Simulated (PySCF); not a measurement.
Compound: C₆H₅NP₂S.
Atom-mapped SMILES: `[CH3:1][S:2][c:3]1[cH:4][p:5][c:6]([C:7]#[N:8])[p:9][cH:10]1` (hydrogens: H11, H12, H13 on C1; H14 on C4; H15 on C10)

The same species was optimised twice, with GFN2-xTB and with PBE0-D3(BJ)/def2-SVP (PySCF), and the same property calculations (PySCF, gas phase) were run on both structures.

| coordinate | GFN2-xTB | PBE0-D3(BJ)/def2-SVP | change |
| --- | --- | --- | --- |
| C6–C7 (Å) | 1.407 | 1.425 | +0.018 |
| C1–S2 (Å) | 1.814 | 1.797 | -0.017 |
| C3–C10 (Å) | 1.383 | 1.399 | +0.016 |
| C3–C4 (Å) | 1.392 | 1.407 | +0.015 |
| S2–C3 (Å) | 1.772 | 1.758 | -0.014 |
| C7≡N8 (Å) | 1.149 | 1.162 | +0.013 |
| C4–P5 (Å) | 1.723 | 1.719 | -0.004 |
| P9–C10 (Å) | 1.730 | 1.726 | -0.004 |
| C6–P9 (Å) | 1.748 | 1.746 | -0.002 |
| P5–C6 (Å) | 1.755 | 1.754 | -0.001 |
| C4–C3–C10 (°) | 125.6 | 123.6 | -2.0 |
| C1–S2–C3 (°) | 105.8 | 104.6 | -1.2 |
| P5–C6–P9 (°) | 130.4 | 129.3 | -1.1 |
| S2–C3–C4 (°) | 112.6 | 113.7 | +1.1 |
| C4–P5–C6 (°) | 102.6 | 103.6 | +1.0 |
| S2–C3–C10 (°) | 121.8 | 122.7 | +0.9 |
| C3–C10–P9 (°) | 128.7 | 129.5 | +0.8 |
| C6–P9–C10 (°) | 103.2 | 104.0 | +0.8 |
| C1–S2–C3–C4 (°) | 180 | -179 | +1 |

Rotational constants: A = 2151, B = 487.3, C = 398.3 MHz (GFN2-xTB) against A = 2159, B = 483.3, C = 395.9 MHz (PBE0-D3(BJ)/def2-SVP). Point groups within 0.08 Å: Cs and Cs. Atoms that the bonding makes alike are paired by their places after alignment.

On the GFN2-xTB structure: HOMO (eV) -7.08 [PBE0/pcSseg-1]; LUMO (eV) -2.79 [PBE0/pcSseg-1]; dipole (D) 6.95 [PBE0/pcSseg-1]; GIAO shielding of C1 (ppm) 167.7 [PBE0/pcSseg-1]; GIAO shielding of S2 (ppm) 431.6 [PBE0/pcSseg-1]; GIAO shielding of C3 (ppm) 30.8 [PBE0/pcSseg-1]; GIAO shielding of C4/C10 (mean) (ppm) 31.9 [PBE0/pcSseg-1]; GIAO shielding of P5/P9 (mean) (ppm) 15.9 [PBE0/pcSseg-1]; GIAO shielding of C6 (ppm) 19.9 [PBE0/pcSseg-1]; GIAO shielding of C7 (ppm) 61.3 [PBE0/pcSseg-1]; GIAO shielding of N8 (ppm) -74.8 [PBE0/pcSseg-1].

Q: What do these properties become on the PBE0-D3(BJ)/def2-SVP structure?

A: 
| property | level | on GFN2-xTB | on PBE0-D3(BJ)/def2-SVP | change |
| --- | --- | --- | --- | --- |
| HOMO (eV) | PBE0/pcSseg-1 | -7.08 | -7.11 | -0.03 |
| LUMO (eV) | PBE0/pcSseg-1 | -2.79 | -2.80 | -0.01 |
| dipole (D) | PBE0/pcSseg-1 | 6.95 | 7.14 | +0.19 |
| energy, GFN2-xTB geometry as zero (kcal/mol) | PBE0/pcSseg-1 | 0.0 | -0.7 | -0.7 |
| GIAO shielding of C1 (ppm) | PBE0/pcSseg-1 | 167.7 | 167.0 | -0.7 |
| GIAO shielding of S2 (ppm) | PBE0/pcSseg-1 | 431.6 | 441.1 | +9.5 |
| GIAO shielding of C3 (ppm) | PBE0/pcSseg-1 | 30.8 | 28.6 | -2.2 |
| GIAO shielding of C4/C10 (mean) (ppm) | PBE0/pcSseg-1 | 31.9 | 31.2 | -0.7 |
| GIAO shielding of P5/P9 (mean) (ppm) | PBE0/pcSseg-1 | 15.9 | 15.5 | -0.4 |
| GIAO shielding of C6 (ppm) | PBE0/pcSseg-1 | 19.9 | 19.2 | -0.7 |
| GIAO shielding of C7 (ppm) | PBE0/pcSseg-1 | 61.3 | 59.2 | -2.1 |
| GIAO shielding of N8 (ppm) | PBE0/pcSseg-1 | -74.8 | -80.3 | -5.5 |

The heavy atoms differ by 0.022 Å rms after alignment. Among bonds between heavy atoms C1–S2 and C6–C7 change most and about equally (-0.017 to +0.018 Å). Changes are differences of the printed values. Neither structure is proved a minimum here.

The values belong to the conformer `[CH3:1][S:2][c:3]1[cH:4][p:5][c:6]([C:7]#[N:8])[p:9][cH:10]1`: C1–S2–C3–C4 -179°.

Wall time of the runs with 15 atoms in the input: PBE0/pcSseg-1 NMR shielding (2 runs), 84 s to 1.7 min each; PBE0-D3(BJ)/def2-SVP geometry optimisation, 3.4 min. They ran on one thread of Arm Neoverse N1 (where recorded). Each time covers all that its run computed. Some hosts were shared, so the times are rough.
